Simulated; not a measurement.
Fr III, configuration [Hg] 6p5. All-electron calculation, scalar-relativistic Kohn-Sham, PBEsol, spin-polarised, spherical densities, point nucleus; open shells are filled with parallel spins first (spin-orbit coupling, left out, can overturn this in heavy ions). Program: a radial shooting solver on a logarithmic mesh with Libxc functionals.

X-ray form factor f0, the Fourier transform of the density (f0(0) = 85):

sin(theta)/lambda (1/angstrom),f0 (electrons)
0.05,83.977
0.1,81.193
0.15,77.324
0.2,73.072
0.25,68.912
0.3,65.049
0.4,58.245
0.5,52.379
0.6,47.260
0.8,39.039
1,32.841
1.25,26.767
1.5,22.061
2,16.289

The calculation behind this took 0.41 s of wall time on one thread (processor not recorded).
